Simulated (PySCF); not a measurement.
# Spinor energies of Pu⁷⁴⁺ (plutonium, charge +74)

Start: [Ar] 3d2; 3d3/2 filled at m_j = +1/2, +3/2. Calculated with PySCF 2.14 in an even-tempered Gaussian basis (15 s from 28 bohr⁻², ratio 2.8; 13 p from 37 bohr⁻², ratio 2.8; 8 d from 37 bohr⁻², ratio 2.8; 3 f from 110 bohr⁻², ratio 3): generalised Hartree-Fock with the X2C-1e Hamiltonian and a Gaussian nucleus; one run each with spin-orbit coupling (SO) switched off, then screened by Boettger's factors.

```csv
spinor shell,electrons,"ε, spin-free (eV)","ε, screened SO (eV)",weight of nominal j (screened SO),"rms radius, screened SO (bohr)"
1s1/2,2,-128808.7,-128714.3,1.000,0.0148
2s1/2,2,-29335.7,-29302.8,1.000,0.0594
2p1/2,2,-25323.1,-28524.2,1.000,0.0497
2p3/2,4,-25323.1,-24191.8,1.000,0.0592
3s1/2,2,-11346.4,-11336.0,1.000,0.147
3p1/2,2,-10183.5,-11029.9,1.000,0.138
3p3/2,4,-10183.5,-9874.2,1.000,0.156
3d3/2,2,-9394.0,-9526.2,1.000,0.131
```

```
   quantity     spin-free   screened SO
E (hartree)  -23069.23953  -23173.35931
        M_J             2             2
       ⟨J²⟩         8.000         6.002
       ⟨L²⟩        12.000        10.121
       ⟨S²⟩         2.000         1.634
```

Each row is a mean over spinors that exchange with the open shell spreads.

Breit and QED terms are absent; they matter most for the inner s and p1/2 levels.

Densities and radii are taken from the X2C orbitals without a picture-change correction, which distorts them close to the nucleus.

Without spin-orbit coupling the j labels of p, d and f shells carry no meaning; the spin-free column gives the mean over the occupied spinors of each nl shell, and its ⟨J²⟩ belongs to a mixture of degenerate components.

Of two timed runs behind this, the shorter needed 5.2 s of wall time and the longer 12 s, on one thread of Arm Neoverse V1. The hosts were shared with other jobs, which can slow a run. Work shared with other runs, such as the integrals, isn't counted.
